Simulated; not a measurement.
`CN(C)C#CC#CC#CC#CC#CC#CC#CC#N`. Total charge 0; singlet. Geometry PBE-D4/def2-SVP, basis def2-TZVP.

Cartesian coordinates in Å:
```
C 3.495 -2.714 -6.202
N 2.247 -3.116 -5.553
C 1.524 -4.242 -6.142
C 1.806 -2.504 -4.477
C 1.384 -1.921 -3.452
C 0.937 -1.301 -2.357
C 0.515 -0.717 -1.321
C 0.072 -0.102 -0.231
C -0.349 0.482 0.809
C -0.790 1.093 1.899
C -1.210 1.675 2.941
C -1.648 2.284 4.034
C -2.066 2.863 5.077
C -2.505 3.472 6.173
C -2.920 4.049 7.214
C -3.361 4.660 8.317
C -3.773 5.232 9.350
C -4.220 5.853 10.473
N -4.610 6.394 11.452
H 4.225 -3.552 -6.192
H 3.930 -1.852 -5.666
H 3.305 -2.426 -7.258
H 1.252 -4.018 -7.196
H 2.155 -5.158 -6.129
H 0.602 -4.432 -5.565
```

```json
{"run": "A", "HOMO (eV)": "-5.70", "LUMO (eV)": "-3.93"}
{"run": "B", "HOMO (eV)": "-5.28", "LUMO (eV)": "-4.07"}
{"run": "C", "HOMO (eV)": "-5.41", "LUMO (eV)": "-4.07"}
{"run": "D", "HOMO (eV)": "-6.00", "LUMO (eV)": "-3.63"}
```

HSE06 is defined as in plane-wave codes, on full-range PBE exchange. Single mean-field runs in def2-TZVP are fitted with def2-universal-jkfit.

Question: The runs used HSE06, PBE, PBE0, r2SCAN. Estimate which is which.

Answer: A HSE06 (range-separated); B PBE (0 % exact exchange); C r2SCAN (0 % exact exchange); D PBE0 (25 % exact exchange). Exact exchange lowers occupied and raises empty levels; among semilocal functionals meta-GGAs tend to open the gap a little, and such runs are hard to tell apart. The gap grows from 1.20 eV (PBE) to 2.38 eV (PBE0).

Time and hardware: 4 timed runs behind this (inputs of 25 atoms) took 8.5 to 21 s of wall time each, on 8 threads of Arm Neoverse V1. Among them: PBE-D4/def2-TZVP single point, 8.5 s. Launch command: `dft run in.yaml --threads 8 --pin off --events-out ev --progress --plain --max-ram 19148MiB`. The hosts were shared, so the times are rough. The program was a development build.
